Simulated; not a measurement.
The gradient vanishes at this geometry of [BH3]+.

```xyz
4

B     -0.2743     0.0000     0.0000
H      1.1889     0.0000     0.0000
H     -0.4573     1.1885     0.0000
H     -0.4573    -1.1885     0.0000
```
Charge +1, spin multiplicity 2.

Task: Is this stationary point a minimum or a saddle point for frozen-core full CI/cc-pVDZ, unrestricted? Give the evidence from the Hessian.

Result: First-order saddle, 455i cm⁻¹. Modes (cm⁻¹): 455i, 948, 949, 1217, 2574, 2798. The lowest imaginary mode moves mainly H2, H3, H4. Stepping along it and relaxing lowers the energy by 3.35 kcal/mol: it rearranges (the long B1–H2 bond shortens), and the centre is planar with angles of 69°, 145° and 145° (that point against this one: B–H 1.19/1.29 against 1.20/1.46 Å; sorted bond angles differing by up to 46°), and the point group is then C2v (minimum). Full CI is exact only within this basis and frozen core, and gives the lowest state of the symmetry of its starting determinant.
